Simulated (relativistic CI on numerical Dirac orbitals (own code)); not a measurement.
What each ingredient does to the levels of Bh XXXV

Base calculation: Dirac-Coulomb-Breit CI, separate exchange-only KLI orbitals for each configuration, model QED, unscaled Slater integrals.

CI space (outside the closed core [Kr] 4d10 4f14): 5s2.5p6.5d5, 5s2.5p6.5d4.5f, 5s2.5p5.5d6, 5s2.5p6.5d4.5g, 5s2.5p6.5d4.6s, 5s2.5p5.5d5.5f, 5s.5p6.5d6, 5s2.5p6.5d3.5f.6s, 5s2.5p6.5d4.6p, 5s2.5p5.5d5.5g, 5s.5p6.5d5.5f, 5s2.5p6.5d3.6s.6p, 5s2.5p6.5d4.6d, 5s2.5p6.5d4.7s, 5s2.5p6.5d3.6s2, 5s2.5p6.5d2.5f.6s2, 5s2.5p6.5d2.5g.6s2, 5s2.5p5.5d3.5f.6s2, 5p6.5d7, 5p5.5d8, 5p5.5d7.5f. Double excitations out of closed p, d and f shells are left out; levels of such configurations are missing from the list, as are those of other unlisted configurations, and high levels can miss mixing partners. These lack a partner that the ground configuration has and come out too high: 5s2.5p5.5d5.5g.

Variants: (1) Breit term removed. Shifts of the energy above 5s2.5p6.5d5 2D_5/2, in cm⁻¹, for the lowest level and the first level of each name with at least 55 % of one term (blank where a level changes its place among those of its configuration and J or its character, or is not in the variant):

| Level | Base | Δ(1) |
| --- | --- | --- |
| 5s2.5p6.5d5 2D_5/2 | 0 | 0 |
| 5s2.5p6.5d5 2D_3/2 | 316273 | +3650 |
| 5s2.5p6.5d5 4G_9/2 | 455201 | +7592 |
| 5s2.5p6.5d5 2I_13/2 | 465411 | +8151 |
| 5s2.5p6.5d5 4D_1/2 | 465987 | +7104 |
| 5s2.5p6.5d5 2G_7/2 | 494102 | +7624 |
| 5s2.5p6.5d5 4F_5/2 | 500744 | +7181 |
| 5s2.5p6.5d5 2P_3/2 | 574567 | +7191 |
| 5s2.5p5.5d6 4H°_13/2 | 1656034 | +10810 |
| 5s2.5p5.5d6 4I°_15/2 | 1685806 | +11110 |

At this charge energies of transitions that change n are usually good to better than 1 %, and those within a shell (Δn = 0) to a few per cent. Terms inside the open d or f shell come out 10 to 20 % too wide with unscaled integrals.

Ionisation energy from the two ground configurations alone: base 1125.76 eV; Breit term removed 1126.31 eV. The NIST ASD value (theoretical) is 1126 eV.

LS names give the leading component of a level, which can be under half, so a name can repeat, a term be missing and a line seem to break the LS rules.

Of two timed runs behind this, the shorter took 25 s of wall time and the longer 27 s, on one thread of Arm Neoverse N1. The hosts were shared with other jobs, which can slow a run.
